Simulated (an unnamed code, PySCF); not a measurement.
Input for the unnamed code:
Unnamed-code input:
```yaml
crystal:
  periodic: [false, false, false]
  atoms:
    - {symbol: C, position_ang: [-1.78585187, -0.11350895, 0.03121048]}
    - {symbol: Te, position_ang: [0.32967253, 0.01682145, -0.00433466]}
    - {symbol: H, position_ang: [-2.16148071, -0.84754375, -0.69940252]}
    - {symbol: H, position_ang: [-2.16932593, -0.24143550, 1.05604311]}
    - {symbol: H, position_ang: [-2.09705358, 0.89531761, -0.31850103]}
basis:
  gaussian:
    orbitals: STO-3G
hamiltonian:
  xc: hf
total_charge: 1
accuracy: high
```

Write the same job for PySCF.

One answer among several that fit: 
```python
from pyscf import gto, scf

mol = gto.Mole()
mol.atom = '''
    C    -1.78585187   -0.11350895    0.03121048
    Te    0.32967253    0.01682145   -0.00433466
    H    -2.16148071   -0.84754375   -0.69940252
    H    -2.16932593   -0.24143550    1.05604311
    H    -2.09705358    0.89531761   -0.31850103
'''
mol.basis = 'sto-3g'
mol.charge = 1
mol.verbose = 4
mol.build()

mf = scf.RHF(mol)
mf.kernel()
```

Both were run: the unnamed code gave -6585.998459 Eh and PySCF -6585.998459 Eh, 0.000 mEh apart.
